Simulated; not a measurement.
A made-up structure of C₂HSi₂, doublet:

| atom | x (Å) | y (Å) | z (Å) |
| --- | --- | --- | --- |
| C1 | -0.8984 | 1.1791 | -1.1020 |
| Si2 | 0.1408 | -1.2119 | 0.8890 |
| C3 | 0.0017 | 0.1483 | -0.1024 |
| Si4 | 0.8655 | -2.4500 | 1.9771 |
| H5 | -0.3435 | 1.9919 | -1.4957 |

It is relaxed with PBE-D4/def2-SVP and then PBE0-D4/def2-TZVP. Atoms count as bonded within 1.22 times the sum of their covalent radii (H–H: 0.88 Å). The end point is not checked to be a true minimum.

Problem. Does its bonding change? (A judgement: the text doesn't fix the answer.)

Solution. By the calculation: No: no bond forms or breaks.

Where it ends: The first stage lowers the energy by 5.73 eV in 9 steps. It ends as C₂HSi₂ ([CH][C][Si][Si]):
```tsv
atom	x (Å)	y (Å)	z (Å)
C1	-0.4468	1.1859	-0.9658
Si2	0.2760	-1.0864	0.8433
C3	-0.1542	0.2656	-0.2332
Si4	0.7949	-2.7034	2.1321
H5	-0.7038	1.9957	-1.6104
```

Labels in which every atom is bracketed show which atoms are joined, not bond orders.

For scale, one of the runs: PBE0-D4/def2-TZVP relaxation, 142 basis functions, launched by `dft run in.yaml --threads 2 --pin off --events-out ev --progress --plain --max-ram 4352MiB`. Hardware: 2 CPU threads of an Arm Neoverse V1, shared host. Wall time about 9.5 min.
